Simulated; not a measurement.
A set of 12 reactions (substitution), with CCSD(T)/CBS values in kJ/mol:

| reaction | ΔE |
| --- | --- |
| `C=C[SiH2][SiH2]S` + `OBO` → `C=COBO` + `[SiH3][SiH2]S` | 79.4 |
| `[CH3][Ga]([CH3])[CH]=O` + `N[SiH](F)Br` → `CN[SiH](F)Br` + `[CH3][GaH][CH]=O` | 76.8 |
| `C[Si]Br` + HBr → `CBr` + `[SiH]Br` | 68.9 |
| `C[SiH]1[CH2][SnH2]1` + `[OH][In]([Cl])[Cl]` → `C[O][In]([Cl])[Cl]` + `[CH2]1[SiH2][SnH2]1` | 107.6 |
| `CCC[SiH2]Cl` + H–F → `CCCF` + `[SiH3]Cl` | 84.2 |
| `[CH3][Sb]([NH2])[SiH3]` + `N#CCCO` → `COCCC#N` + `[NH2][SbH][SiH3]` | 75.8 |
| `C/C=C\CCC` + `B[SeH]` → `B[Se]CC` + `C/C=C\C` | -3.7 |
| `CC(=O)[O][SnH3]` + `O[SiH2]F` → `CC(=O)O[SiH2]F` + `[OH][SnH3]` | 48.6 |
| `CC(F)C=N` + `[OH][AlH][SH]` → `C[S][AlH][OH]` + `N=CCF` | 38.1 |
| `CCNBN` + `CBO` → `CBOCC` + `NBN` | 8.9 |
| `CNCCN` + H₂S → `CNCS` + CH₃NH₂ | 27.6 |
| `BB(C)C[SiH3]` + `O[SiH2]F` → `F[SiH2]OC[SiH3]` + `BBC` | 132.1 |

Program: an electronic-structure code. Geometries: PBE0-D4/def2-TZVP. ΔE: electronic, gas phase. CCSD(T)/CBS adds triple-zeta CCSD(T) − MP2 to the extrapolated MP2 energy (def2 sets, frozen cores). This one scheme is used for every species. Double bonds are as drawn, so ΔE can hold a change between cis and trans. DFT in def2-TZVPP. B3LYP here is the variant with VWN-RPA as its local correlation; programs differ in this. Elements past krypton have def2 core potentials. For Br, Ga, In, Sb, Se, Sn outer-core shells are correlated without core-valence functions, which leaves a few kJ/mol of doubt a bond. Scalar relativity is left out up to krypton. Each species was taken in one conformer, which may not be the lowest. Close contacts that the SMILES don't draw, and that count in the energies: Sn···O 2.65 Å in `CC(=O)[O][SnH3]`.

(1) Give the mean, mean absolute and largest difference (level minus CCSD(T)/CBS, kJ/mol) for: PBE0-D4, B3LYP-D4, ωB97M-V, PBE, r2SCAN, PBE0, B3LYP, MP2/def2-TZVPP, SCS-MP2/def2-TZVPP, MP2/def2-QZVPP, SCS-MP2/def2-QZVPP, HF/CBS(def2), MP2/CBS(def2), CCSD/CBS(def2). (An estimate is asked.)

The largest T1 diagnostic in the set is 0.016, for `CC(=O)[O][SnH3]` (customary mark 0.02).

CCSD(T)/CBS is a level of theory with its own doubt, and the functionals carry their triple-zeta basis error, so these figures describe this set and don't rank the functionals.

## Answers

(1) The calculation gave: 
```
             level   mean  mean absolute  largest
           PBE0-D4   -2.9            3.1     -8.7
          B3LYP-D4   -6.6            6.6    -15.0
           ωB97M-V   -2.9            3.7    -10.8
               PBE   -6.8            6.8    -17.1
            r2SCAN   -3.9            4.3    -15.0
              PBE0   -4.8            4.9    -13.2
             B3LYP   -9.9            9.9    -27.6
    MP2/def2-TZVPP    2.9            3.2      7.7
SCS-MP2/def2-TZVPP   -2.5            2.7     -6.6
    MP2/def2-QZVPP    3.9            4.4     10.4
SCS-MP2/def2-QZVPP   -1.5            1.5     -3.7
      HF/CBS(def2)  -12.9           13.7    -37.1
     MP2/CBS(def2)    4.7            5.7     12.8
    CCSD/CBS(def2)   -1.0            1.4     -3.4
```

Wall-clock times of runs on species here (2 to 18 atoms): PBE0-D4/def2-TZVPP single point (47 runs), 0.15 to 6 s each on 2 to 4 threads, plus one NVIDIA H100 GPU for one of the runs; B97M-V/def2-TZVPP single point (34 runs), 0.45 to 17 s each on 2 to 4 threads, plus one NVIDIA H100 GPU for one of the runs; wB97M-V/def2-TZVPP single point (47 runs), 0.55 to 23 s each on 2 to 4 threads, plus one NVIDIA H100 GPU for one of the runs; PBE0-D4/def2-TZVP relaxation (47 runs), 0.6 s to 4.2 min each on 2 to 4 threads, plus one NVIDIA H100 GPU for one of the runs; CCSD(T)/def2-QZVPP single point (9 runs), 0.75 s to 3.2 min each on 2 to 4 threads, plus one NVIDIA H100 GPU for 2 of the runs; PBE0-D4/def2-TZVP vibrational analysis (33 runs), 1.2 s to 5 min each on 2 to 4 threads. They ran on various AMD EPYC, Arm Neoverse and Intel Xeon processors (where recorded). Some hosts and some GPUs were shared with other jobs. The program was a development build.
